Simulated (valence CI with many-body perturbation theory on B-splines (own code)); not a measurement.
## Questions on Ds CV

Level of theory: valence CI with perturbative core correlation (CI+MBPT): four valence electrons over a frozen Dirac-Fock core [He], radial functions for each j: 11 s, 11 p, 10 d, 8 f, 5 g, 2 h, with the one-electron correlation potential Σ1 (screened to all orders), the two-electron term Σ2, the three-electron term Σ3, Breit, model QED; selected single and double excitations, second order for the rest, scaled by the run's own slope (own B-spline code, finite nucleus).

The last digits are not significant, and no measured levels were compared; by estimate large intervals hold to a few tenths of a per cent, small ones and those within an open d or f shell to about a per cent. Among the levels kept, up to 1600 cm⁻¹ of a level comes from second order outside the variational space, and about a tenth of that is noise between levels of different J, which matters for small intervals.

Levels are named by their leading jj configuration (3d3/2^4 stands for four electrons in 3d with j = 3/2), which in mixed levels can hold well under half, so a name can repeat and another be missing.

Rates and lifetimes use the calculated energies. Strong lines usually hold to 10 to 20 %, long lifetimes can be off by a factor of two.

Task: What is the ground level?

Result: (2s^2 2p1/2^2) J=0, composition 67 % 2s2 2p2 3P + 33 % 2s2 2p2 1S.

Task: What is the ionisation energy?

Result: 49822 eV; NIST lists 49800 ± 600 eV (theoretical).

Task: Name the longest-lived excited levels whose lifetime is computed, and their main decay.

Result: (2s 2p1/2^2 2p3/2) J=2 at 10687 eV lives 9.12 ps, mostly by M2 to (2s^2 2p1/2^2) J=0; (2s^2 2p1/2 2p3/2) J=2 at 10146 eV lives 5.62 ps, mostly by E2 to (2s^2 2p1/2^2) J=0.

Task: Where does the other parity begin?

Result: At (2s 2p1/2^2 2p3/2) J=2, 10687 eV.

Task: How well does LS coupling describe the low levels?

Result: Among the lowest 20 levels the leading LS term, summed over configurations, holds 68 % on average. For single configurations the figures are 68 % in LS and 100 % in jj coupling. Terms mix most in the J = 1 level at 10848 eV, where the leading one holds 33 %.

The calculation behind this took 2 min (wall time) on one thread of Arm Neoverse V2. The host was shared, so the time is rough.
